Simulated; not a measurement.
The mercury ion Hg+, 79 electrons, occupied as [Kr] 4d10 4f14 5s2 5p5.75 5d10 6s1 6d0.25 (fractional occupations, a model configuration).

Calculated with a radial shooting solver on a logarithmic mesh with Libxc functionals: scalar-relativistic Kohn-Sham, LDA (Slater exchange, VWN5 correlation), spin-unpolarised, spherical densities, point nucleus.

Energy parts (hartree):
total: -19610.9204
kinetic: 22015.3848
electron-nucleus: -48836.7877
Hartree: 7569.7271
exchange-correlation: -359.2446

Orbitals (lengths in bohr, moments of r in powers of bohr; <r^-3> diverges for s and p1/2):
orbital  occ.  eigenvalue (hartree)    <r^-3>      <r>      <r^2>
1s          2             -3055.126         -  0.01659  0.0003810
2s          2             -541.8772         -  0.06995   0.005799
2p          6             -467.4520     26770  0.06330   0.004900
3s          2             -128.9151         -   0.1808    0.03738
3p          6             -107.4187      6151   0.1822    0.03852
3d         10             -84.78241     758.8   0.1651    0.03189
4s          2             -28.66559         -   0.3994     0.1801
4p          6             -21.61687      1494   0.4257     0.2060
4d         10             -13.25747     161.7   0.4491     0.2330
5s          2              -4.79217         -   0.8995     0.9076
4f         14              -3.98278     31.76   0.4824     0.2808
5p       5.75              -2.88473     263.9    1.036      1.214
5d         10              -0.78219     16.28    1.451      2.478
6s          1              -0.60627         -    2.448      6.775
6p          0              -0.32073     19.43    3.314      12.56
7s          0              -0.16307         -    6.510      47.31
6d       0.25              -0.11312    0.4575    6.739      51.74
5f          0              -0.05340  0.002471    10.88      132.5
7d          0              -0.05077    0.2117    13.55      210.2

The highest occupied level is 6d at -3.078 eV. The configuration is held as typed, so some empty levels lie below it. Summed over all electrons, <r^2> = 61.81 bohr^2, which gives a Langevin (diamagnetic) susceptibility term of -49 x 10^-6 cm^3/mol. The density falls to 0.001 e/bohr^3 at r = 3.89 bohr.

Timing: the calculation behind this needed 0.19 s (wall time) on one thread of Arm Neoverse V2. The host was shared, so the time is rough.
